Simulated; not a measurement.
Reactions of C₃H₈Mg (`C[CH](C)[MgH]`).

Gas-phase electronic energies from the program, PBE0-D4/def2-TZVP geometries. CBS: MP2 limit from def2 TZ/QZ plus the TZ coupled-cluster correction, frozen cores. This one scheme is used for every species. Functionals use def2-TZVPP. B3LYP here is the variant with VWN-RPA as its local correlation; programs differ in this. For Mg, Se outer-core shells are correlated without core-valence functions, which leaves a few kJ/mol of doubt a bond. Scalar relativity is left out up to krypton. Each species was taken in one conformer, which may not be the lowest.

```json
{"reaction": "`C[CH](C)[MgH]` + `NB(O)O[SiH3]` → `COB(N)O[SiH3]` + `C[CH2][MgH]`", "B3LYP-D4 (eV)": "0.35", "ωB97X-V (eV)": "0.37", "B2PLYP (eV)": "0.39", "PBE-D4 (eV)": "0.41", "CCSD(T)/CBS(def2) (eV)": "0.45"}
{"reaction": "`C[CH](C)[MgH]` + `FC1CC1` → `C[CH](C)[Mg][F]` + `C1CC1`", "B3LYP-D4 (eV)": "-2.73", "ωB97X-V (eV)": "-2.69", "B2PLYP (eV)": "-2.83", "PBE-D4 (eV)": "-2.66", "CCSD(T)/CBS(def2) (eV)": "-2.87"}
{"reaction": "`C[CH](C)[MgH]` + CH₃NH₂ → `CC(C)CN` + `[MgH2]`", "B3LYP-D4 (eV)": "-0.19", "ωB97X-V (eV)": "-0.29", "B2PLYP (eV)": "-0.15", "PBE-D4 (eV)": "-0.16", "CCSD(T)/CBS(def2) (eV)": "-0.18"}
{"reaction": "`C[CH](C)[MgH]` + `[SiH3]O[Si](Cl)(Cl)Cl` → `[MgH][O][SiH3]` + `CC(C)[Si](Cl)(Cl)Cl`", "B3LYP-D4 (eV)": "-0.93", "ωB97X-V (eV)": "-0.99", "B2PLYP (eV)": "-0.93", "PBE-D4 (eV)": "-0.95", "CCSD(T)/CBS(def2) (eV)": "-1.00"}
{"reaction": "`C[CH](C)[MgH]` + `O[SiH2][SiH2]CCl` → `C[CH](C)[Mg][OH]` + `[SiH3][SiH2]CCl`", "B3LYP-D4 (eV)": "-0.48", "ωB97X-V (eV)": "-0.48", "B2PLYP (eV)": "-0.55", "PBE-D4 (eV)": "-0.50", "CCSD(T)/CBS(def2) (eV)": "-0.58"}
{"reaction": "`C[CH](C)[MgH]` + `N=CCN` → `C/N=C\\CN` + `C[CH2][MgH]`", "B3LYP-D4 (eV)": "0.24", "ωB97X-V (eV)": "0.26", "B2PLYP (eV)": "0.25", "PBE-D4 (eV)": "0.25", "CCSD(T)/CBS(def2) (eV)": "0.28"}
{"reaction": "`C[CH](C)[MgH]` + `[Cl][Al]([Cl])[SeH]` → `C[Se][Al]([Cl])[Cl]` + `C[CH2][MgH]`", "B3LYP-D4 (eV)": "-0.06", "ωB97X-V (eV)": "-0.02", "B2PLYP (eV)": "-0.05", "PBE-D4 (eV)": "-0.04", "CCSD(T)/CBS(def2) (eV)": "-0.02"}
{"reaction": "`C[CH](C)[MgH]` + CH₃OH → `C[O][MgH]` + `CCC`", "B3LYP-D4 (eV)": "-1.80", "ωB97X-V (eV)": "-1.80", "B2PLYP (eV)": "-1.83", "PBE-D4 (eV)": "-1.65", "CCSD(T)/CBS(def2) (eV)": "-1.78"}
{"reaction": "`C[CH](C)[MgH]` + `[NH2][Al]([OH])[CH]=O` → `C[CH](C)[Mg][NH2]` + `O=[CH][AlH][OH]`", "B3LYP-D4 (eV)": "0.42", "ωB97X-V (eV)": "0.41", "B2PLYP (eV)": "0.37", "PBE-D4 (eV)": "0.40", "CCSD(T)/CBS(def2) (eV)": "0.34"}
{"reaction": "`C[CH](C)[MgH]` + `C[SiH2]O` → `CO[SiH2]C` + `C[CH2][MgH]`", "B3LYP-D4 (eV)": "0.37", "ωB97X-V (eV)": "0.38", "B2PLYP (eV)": "0.40", "PBE-D4 (eV)": "0.43", "CCSD(T)/CBS(def2) (eV)": "0.47"}
```

Largest T1 diagnostic: 0.015, for `O=[CH][AlH][OH]`.

Wall times of runs on species here (3 to 16 atoms): PBE-D4/def2-TZVPP single point (28 runs), 0.45 to 15 s each on 2 to 4 threads, plus one NVIDIA H100 GPU for 3 of the runs; B3LYP-D4/def2-TZVPP single point (28 runs), 0.51 to 19 s each on 2 to 4 threads, plus one NVIDIA H100 GPU for 3 of the runs; PBE0-D4/def2-TZVP relaxation (28 runs), 1.1 to 96 s each on 2 to 4 threads, plus one NVIDIA H100 GPU for 3 of the runs; PBE0-D4/def2-TZVP vibrational analysis (24 runs), 3.1 s to 5.2 min each on 2 to 4 threads, plus one NVIDIA H100 GPU for one of the runs. They ran on various AMD EPYC, Arm Neoverse and Intel Xeon processors (where recorded). Some hosts and some GPUs were shared, so the times are rough. The program was a development build.
